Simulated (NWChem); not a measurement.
|  | SMILES | formula | geometry optimised at |
|---|---|---|---|
| A | C#CCCCl | C4H5Cl | PBE0/def2-SVP |
| B | C=C1C=NC=N1 | C4H4N2 | B3LYP/6-31G* (spherical d) |
| C | C1CC(=C1)Cl | C4H5Cl | PBE0/def2-SVP |
| D | FB1CN=CO1 | C2H3BFNO | PBE0/def2-SVP |

### Question
Rank by dipole moment, lowest first, as NWChem gives it at B3LYP/def2-TZVP. Flexible species stand in one conformer each, which need not be the lowest.

### Answer
D (0.12 D), C (1.58 D), A (1.97 D), B (2.55 D)
